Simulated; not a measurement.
Reactions of `FBC[CH2][GaH2]`.

Program: an electronic-structure code. Geometries: PBE0-D4/def2-TZVP. ΔE: electronic, gas phase. CBS: MP2 limit from def2 TZ/QZ plus the TZ coupled-cluster correction, frozen cores. This one scheme is used for every species, atoms too. For atomizations the MP2-based limit and the directly extrapolated one differ by several kJ/mol either way, and by 10 to 25 for some Ge, Se and Sn compounds, so smaller differences from it don't rank the levels. Functionals use def2-TZVPP. B3LYP here is the variant with VWN-RPA as its local correlation; programs differ in this. No spin–orbit coupling; open shells (•) take unrestricted orbitals. Spin–orbit coupling would lower the free atoms: a little for B, C, F; clearly for Ga. For Ga outer-core shells are correlated without core-valence functions, so the limit isn't a true one: a few kJ/mol of doubt a bond, and 10 to 20 or more in all where bonds break to atoms. Scalar relativity is left out up to krypton. One conformer a species, not always the lowest. Close contacts that the SMILES don't draw, and that count in the energies: Ga···S 2.54 Å in `CS[CH2][GaH2]`; Ga···O 2.21 Å in `OC[CH2][GaH2]`.

| reaction | CCSD(T)/CBS(def2) (kJ/mol) |
| --- | --- |
| `FBC[CH2][GaH2]` + CH₃OH → `CO[CH2][GaH2]` + `CBF` | ? |
| `FBC[CH2][GaH2]` + `N=C(N)[SiH3]` → `N=C(N)BF` + `[SiH3]C[CH2][GaH2]` | -23 |
| `FBC[CH2][GaH2]` + CH₃OH → `COCBF` + `[CH3][GaH2]` | 39 |
| `FBC[CH2][GaH2]` + `OC(O)O[SiH3]` → `BC[CH2][GaH2]` + `OC(O)(F)O[SiH3]` | ? |
| `FBC[CH2][GaH2]` + `F[Si](F)(F)[SiH3]` → `FB[Si](F)(F)F` + `[SiH3]C[CH2][GaH2]` | 38 |
| `FBC[CH2][GaH2]` → B• + 2 C• + F• + Ga• + 7 H• | ? |
| `FBC[CH2][GaH2]` + CH₃SH → `CS[CH2][GaH2]` + `CBF` | -35 |
| `FBC[CH2][GaH2]` + H₂ → `CBF` + `[CH3][GaH2]` | -79 |
| `FBC[CH2][GaH2]` + H₂ → `BC[CH2][GaH2]` + H–F | 126 |
| `FBC[CH2][GaH2]` + H₂O → `OC[CH2][GaH2]` + `BF` | 64 |

(1) Fill in the missing values. (Estimate.)

Largest T1 diagnostic: 0.014, for `N=C(N)BF`.

## Answers

(1) The calculation gave: `FBC[CH2][GaH2]` + CH₃OH → `CO[CH2][GaH2]` + `CBF`: +40.4 kJ/mol; `FBC[CH2][GaH2]` + `OC(O)O[SiH3]` → `BC[CH2][GaH2]` + `OC(O)(F)O[SiH3]`: +170.3 kJ/mol; `FBC[CH2][GaH2]` → B• + 2 C• + F• + Ga• + 7 H•: +4290.7 kJ/mol.

Wall-clock times of runs on species here (2 to 13 atoms): PBE0-D4/def2-TZVPP single point (21 runs), 0.05 to 6 s each; PBE0-D4/def2-TZVP relaxation (21 runs), 0.15 to 67 s each; PBE0-D4/def2-TZVP vibrational analysis (18 runs), 0.15 s to 4.4 min each; CCSD(T)/def2-TZVPP single point (21 runs), 0.1 s to 4.9 min each. They ran on 2 to 4 threads of various AMD EPYC, Arm Neoverse and Intel Xeon processors (where recorded). Some hosts were shared, so the times are rough. The program was a development build.
